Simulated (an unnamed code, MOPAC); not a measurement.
cubic cage (HSiO1.5)7(phenylSiO1.5), neutral singlet in the gas phase. 

Cartesian coordinates (Å):
```xyz
38

Si     0.8569    -0.0036     0.6483
Si    -1.3917     2.2566     0.6082
Si    -3.6530    -0.0014     0.5987
Si    -1.3912    -2.2563     0.6106
Si     0.8586     0.0038    -2.5711
Si    -1.3838     2.2561    -2.5821
Si    -3.6466    -0.0023    -2.5814
Si    -1.3821    -2.2512    -2.5849
O     -0.0369     1.3669     0.9575
O     -0.0404    -1.3663     0.9783
O      1.2628    -0.0064    -0.9659
O     -2.7536     1.3576     0.9154
O     -1.3707     2.7181    -0.9872
O     -2.7561    -1.3615     0.9169
O     -4.1300    -0.0014    -0.9923
O     -1.3574    -2.7044    -0.9877
O     -0.0245     1.3671    -2.9248
O     -0.0339    -1.3495    -2.9384
O     -2.7425     1.3540    -2.8948
O     -2.7514    -1.3645    -2.8961
H     -1.4095     3.4674     1.4596
H     -4.8548     0.0002     1.4622
H     -1.4094    -3.4733     1.4532
H      2.0894     0.0040    -3.3933
H     -1.3992     3.4652    -3.4354
H     -4.8444     0.0014    -3.4503
H     -1.3887    -3.4642    -3.4325
C      2.3720    -0.0022     1.7129
C      2.8682    -1.2049     2.2626
C      4.0334    -1.2053     3.0441
C      4.7145    -0.0023     3.2888
C      4.2272     1.2022     2.7554
C      3.0616     1.2024     1.9758
H      2.3308    -2.1483     2.0791
H      4.4115    -2.1484     3.4674
H      5.6300    -0.0030     3.9002
H      4.7565     2.1468     2.9533
H      2.6779     2.1516     1.5698
```
Charge 0, multiplicity 1.

All levels are single points at this geometry (PBE-D3(BJ)/def2-SVP); Pople sets use spherical d functions. Orbital energies aren't observables, and empty levels follow the basis.

```
level                           HOMO (eV)  LUMO (eV)  gap (eV)  dipole (D)  vertical IE, Delta-SCF (eV)
------------------------------  ---------  ---------  --------  ----------  ---------------------------
PBE-D3(BJ)/def2-SVP in unnamed      -6.46      -1.68      4.77        1.39                            –
PBE0-D3(BJ)/def2-SVP in unnamed     -7.47      -0.82      6.65        1.38                            –
AM1 in MOPAC                        -9.41       0.40      9.81        0.48                            –
PM3 in MOPAC                        -7.74       1.26      9.00        1.39                            –
PM6 in MOPAC                        -9.37      -0.07      9.30        0.67                            –
PM7 in MOPAC                        -9.49      -0.24      9.25        0.49                            –
```

The unnamed code is a program for electronic structure.
